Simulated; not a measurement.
**Molecular dynamics of C2H2In**

input.yaml

```yaml
crystal:
  periodic: [false, false, false]
  atoms:
    - { symbol: C, position_ang: [-1.55274, -0.213583, -0.180481] }
    - { symbol: C, position_ang: [-0.368112, 0.087193, -0.13668] }
    - { symbol: In, position_ang: [1.651141, 0.772646, -0.18183] }
    - { symbol: H, position_ang: [-2.591572, -0.494436, -0.207221] }
    - { symbol: H, position_ang: [2.861273, -0.15181, 0.706212] }
magnetization:
  spin_polarized: true
  initial_magnetization: 1
basis:
  gaussian: { orbitals: def2-SVP }
hamiltonian:
  xc: pbe0
  dispersion: d4
md:
  timestep: 0.5
  n_steps: 300
  ensemble: nve_milne
  temperature: 500.0
  initial_velocities: maxwell_boltzmann
  seed: 678694
```

Command:

```bash
$ dft run input.yaml --threads 1 --pin off --max-ram 2048MiB --backend cpu --events-out ev --progress --plain --runs-dir out
```

It starts from a relaxed structure.

Output, in part (step lines, the closing report, with atoms numbered from 0):

```
md step     0: t =     0.00 fs  T =   500.0 K  F+E_penalty+E_count = -7272.75979072 eV  E_kin = 0.193890 eV  conserved = -7272.56590072 eV  (31 SCF iters)
[... lines left out ...]
Total energy: -7272.63262786 eV, -267.2643195063 hartree
Atom 0 at    -1.517433    -0.214862    -0.105501 Å, force    -1.447368     0.189659    -0.044591 eV/Å
Atom 1 at    -0.346073     0.044033    -0.273498 Å, force     1.071691     0.346400    -0.149954 eV/Å
Atom 2 at     1.647918     0.778078    -0.176432 Å, force    -0.088248    -0.231458     0.014728 eV/Å
Atom 3 at    -2.591762    -0.267627    -0.035882 Å, force     0.057686    -0.320883     0.089851 eV/Å
Atom 4 at     2.545224    -0.467887     0.656865 Å, force     0.406240     0.016282     0.089965 eV/Å
Dipole moment:     0.090868     0.232774    -0.031771 e Å
```

The steps, from the saved trajectory:

```json
{"time (fs)": "0.0", "T (K)": "500", "potential energy less start (eV)": "0.000", "conserved less start (meV/atom)": "0.00"}
{"time (fs)": "5.0", "T (K)": "362", "potential energy less start (eV)": "0.053", "conserved less start (meV/atom)": "0.00"}
{"time (fs)": "10.0", "T (K)": "190", "potential energy less start (eV)": "0.120", "conserved less start (meV/atom)": "0.00"}
{"time (fs)": "15.0", "T (K)": "150", "potential energy less start (eV)": "0.136", "conserved less start (meV/atom)": "0.00"}
{"time (fs)": "20.0", "T (K)": "199", "potential energy less start (eV)": "0.117", "conserved less start (meV/atom)": "0.00"}
{"time (fs)": "25.0", "T (K)": "309", "potential energy less start (eV)": "0.074", "conserved less start (meV/atom)": "0.00"}
{"time (fs)": "30.0", "T (K)": "325", "potential energy less start (eV)": "0.068", "conserved less start (meV/atom)": "0.00"}
{"time (fs)": "35.0", "T (K)": "244", "potential energy less start (eV)": "0.099", "conserved less start (meV/atom)": "0.00"}
{"time (fs)": "40.0", "T (K)": "275", "potential energy less start (eV)": "0.087", "conserved less start (meV/atom)": "0.00"}
{"time (fs)": "45.0", "T (K)": "197", "potential energy less start (eV)": "0.118", "conserved less start (meV/atom)": "0.00"}
{"time (fs)": "50.0", "T (K)": "144", "potential energy less start (eV)": "0.138", "conserved less start (meV/atom)": "0.00"}
{"time (fs)": "55.0", "T (K)": "93", "potential energy less start (eV)": "0.158", "conserved less start (meV/atom)": "0.00"}
{"time (fs)": "60.0", "T (K)": "113", "potential energy less start (eV)": "0.150", "conserved less start (meV/atom)": "0.00"}
{"time (fs)": "65.0", "T (K)": "305", "potential energy less start (eV)": "0.076", "conserved less start (meV/atom)": "0.00"}
{"time (fs)": "70.0", "T (K)": "403", "potential energy less start (eV)": "0.037", "conserved less start (meV/atom)": "0.00"}
{"time (fs)": "75.0", "T (K)": "285", "potential energy less start (eV)": "0.084", "conserved less start (meV/atom)": "0.00"}
{"time (fs)": "80.0", "T (K)": "188", "potential energy less start (eV)": "0.121", "conserved less start (meV/atom)": "0.00"}
{"time (fs)": "85.0", "T (K)": "89", "potential energy less start (eV)": "0.159", "conserved less start (meV/atom)": "0.00"}
{"time (fs)": "90.0", "T (K)": "192", "potential energy less start (eV)": "0.119", "conserved less start (meV/atom)": "0.00"}
{"time (fs)": "95.0", "T (K)": "341", "potential energy less start (eV)": "0.062", "conserved less start (meV/atom)": "0.00"}
{"time (fs)": "100.0", "T (K)": "357", "potential energy less start (eV)": "0.055", "conserved less start (meV/atom)": "0.00"}
{"time (fs)": "105.0", "T (K)": "358", "potential energy less start (eV)": "0.055", "conserved less start (meV/atom)": "0.00"}
{"time (fs)": "110.0", "T (K)": "305", "potential energy less start (eV)": "0.076", "conserved less start (meV/atom)": "0.00"}
{"time (fs)": "115.0", "T (K)": "245", "potential energy less start (eV)": "0.099", "conserved less start (meV/atom)": "0.00"}
{"time (fs)": "120.0", "T (K)": "225", "potential energy less start (eV)": "0.107", "conserved less start (meV/atom)": "0.00"}
{"time (fs)": "125.0", "T (K)": "145", "potential energy less start (eV)": "0.138", "conserved less start (meV/atom)": "0.00"}
{"time (fs)": "130.0", "T (K)": "199", "potential energy less start (eV)": "0.117", "conserved less start (meV/atom)": "0.00"}
{"time (fs)": "135.0", "T (K)": "345", "potential energy less start (eV)": "0.060", "conserved less start (meV/atom)": "0.00"}
{"time (fs)": "140.0", "T (K)": "376", "potential energy less start (eV)": "0.048", "conserved less start (meV/atom)": "0.00"}
{"time (fs)": "145.0", "T (K)": "367", "potential energy less start (eV)": "0.052", "conserved less start (meV/atom)": "0.00"}
{"time (fs)": "150.0", "T (K)": "172", "potential energy less start (eV)": "0.127", "conserved less start (meV/atom)": "0.00"}
```

All steps were run. The conserved energy stayed within 0.0076 meV per atom of its start (net change -0.003 meV per atom), so the integration is sound. The temperature averaged 0.52 of the 500 K drawn at the start: a run that starts near a minimum puts about half its kinetic energy into the potential. A run of 0.15 ps of so small a system gives no equilibrium averages.

The same pairs are bonded in the first frame and the last. Pairs count as bonded within 1.25 times the sum of covalent radii (0.12 Å more for H–H).

Last frame:

```xyz
5
Properties=species:S:1:pos:R:3
C -1.517 -0.215 -0.105
C -0.346 0.044 -0.274
In 1.648 0.778 -0.176
H -2.592 -0.268 -0.036
H 2.545 -0.468 0.657
```

Run time: 18 min on 1 thread of Arm Neoverse V1, on a shared host, peak memory 0.16 GiB.
